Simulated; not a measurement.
A set of 12 reactions (group exchange), with CCSD(T)/CBS values in kJ/mol:

| reaction | ΔE |
| --- | --- |
| `[SeH]C1CCS1` + `C=CS` → `C=C(S)[SeH]` + `C1CSC1` | 0.7 |
| `C=NC(=N)[TeH]` + `C#CC` → `C#CC[TeH]` + `C=NC=N` | 9.8 |
| `[SiH3]CO[SiH3]` + `F[CH2][SnH3]` → `F[CH]([SiH3])[SnH3]` + `CO[SiH3]` | -7.7 |
| `N[CH2][Al]([OH])[SH]` + `O=C=CO` → `[OH][Al]([OH])[SH]` + `NCC=C=O` | -247.9 |
| `C=C([SeH])BF` + SiH₄ → `C=C([SeH])B[SiH3]` + H–F | 165.1 |
| `N[SiH]([GaH2])[TeH]` + CH₄ → `C[SiH](N)[GaH2]` + H₂Te | 109.5 |
| `C[CH]([SiH3])[AlH][F]` + `[AlH3]` → `C[CH]([SiH3])[AlH][AlH2]` + H–F | 186.4 |
| `N[SiH2]OCF` + `N=CB(O)Cl` → `N[SiH2]B(O)Cl` + `N=COCF` | 171.0 |
| `O=CCC1CO1` + `CC` → `CCCC=O` + `C1CO1` | 12.4 |
| `C=[CH][Ga]([OH])[SiH3]` + `N[CH2][GaH2]` → `[OH][Ga]([SiH3])[GaH2]` + `C=CCN` | -31.0 |
| `N[SiH2]CS` + `C[Si](N)(Cl)Cl` → `N[SiH2][Si](N)(Cl)Cl` + `CCS` | 58.0 |
| `FC(F)[C@H]1O[C@H]1F` + `[CH3][GeH3]` → `[CH3][GeH2][CH](F)F` + `FC1CO1` | 17.7 |

Isolated molecules relaxed with PBE0-D4/def2-TZVP; ΔE leaves out vibrations. CBS: MP2 limit from def2 TZ/QZ plus the TZ coupled-cluster correction, frozen cores. This one scheme is used for every species. DFT in def2-TZVPP. B3LYP here is the variant with VWN-RPA as its local correlation; programs differ in this. Elements past krypton have def2 core potentials. For Ga, Ge, Se, Sn, Te outer-core shells are correlated without core-valence functions, which leaves a few kJ/mol of doubt a bond. Scalar relativity is left out up to krypton. One conformer a species, not always the lowest. Close contacts that the SMILES don't draw, and that count in the energies: Te···Ga 2.88 Å in `N[SiH]([GaH2])[TeH]`.

(1) Give the mean, mean absolute and largest difference (level minus CCSD(T)/CBS, kJ/mol) for: PBE-D4, PBE0-D4, B3LYP-D4, ωB97M-V, B2PLYP, r2SCAN, HF/def2-TZVPP, MP2/def2-TZVPP, SCS-MP2/def2-TZVPP, CCSD/def2-TZVPP, HF/def2-QZVPP, MP2/def2-QZVPP, SCS-MP2/def2-QZVPP, HF/CBS(def2). (An estimate is asked.)

The largest T1 diagnostic in the set is 0.016, for `O=C=CO` (customary mark 0.02).

CCSD(T)/CBS is a level of theory with its own doubt, and the functionals carry their triple-zeta basis error, so these figures describe this set and don't rank the functionals.

Answers

(1) Computed: 
| level | mean | mean absolute | largest |
| --- | --- | --- | --- |
| PBE-D4 | -3.3 | 11.0 | -29.7 |
| PBE0-D4 | -3.0 | 7.4 | -21.0 |
| B3LYP-D4 | 0.1 | 6.3 | 11.7 |
| ωB97M-V | 2.6 | 6.1 | 14.3 |
| B2PLYP | 1.2 | 5.3 | 17.2 |
| r2SCAN | 1.1 | 5.6 | -15.2 |
| HF/def2-TZVPP | 0.8 | 13.3 | -39.6 |
| MP2/def2-TZVPP | 2.1 | 4.3 | -11.3 |
| SCS-MP2/def2-TZVPP | 1.4 | 4.8 | 13.0 |
| CCSD/def2-TZVPP | -0.7 | 3.7 | -19.3 |
| HF/def2-QZVPP | 1.1 | 13.9 | -40.6 |
| MP2/def2-QZVPP | 2.5 | 5.0 | -13.1 |
| SCS-MP2/def2-QZVPP | 1.8 | 4.5 | 14.0 |
| HF/CBS(def2) | 1.1 | 13.9 | -40.8 |

Wall-clock times of runs on species here (2 to 15 atoms): PBE-D4/def2-TZVPP single point (47 runs), 0.2 to 9.5 s each on 2 to 4 threads, plus one NVIDIA H100 GPU for one of the runs; B3LYP-D4/def2-TZVPP single point (47 runs), 0.25 to 10 s each on 2 to 4 threads, plus one NVIDIA H100 GPU for one of the runs; B97M-V/def2-TZVPP single point (43 runs), 0.45 to 27 s each on 2 to 4 threads; wB97M-V/def2-TZVPP single point (47 runs), 0.55 to 21 s each on 2 to 4 threads, plus one NVIDIA H100 GPU for one of the runs; PBE0-D4/def2-TZVP relaxation (47 runs), 0.76 s to 4.3 min each on 2 to 4 threads, plus one NVIDIA H100 GPU for one of the runs; PBE0-D4/def2-TZVP vibrational analysis (42 runs), 1.2 s to 6.5 min each on 2 to 4 threads. They ran on various AMD EPYC, Arm Neoverse and Intel Xeon processors (where recorded). Some hosts and some GPUs were shared with other jobs. The program was a development build.
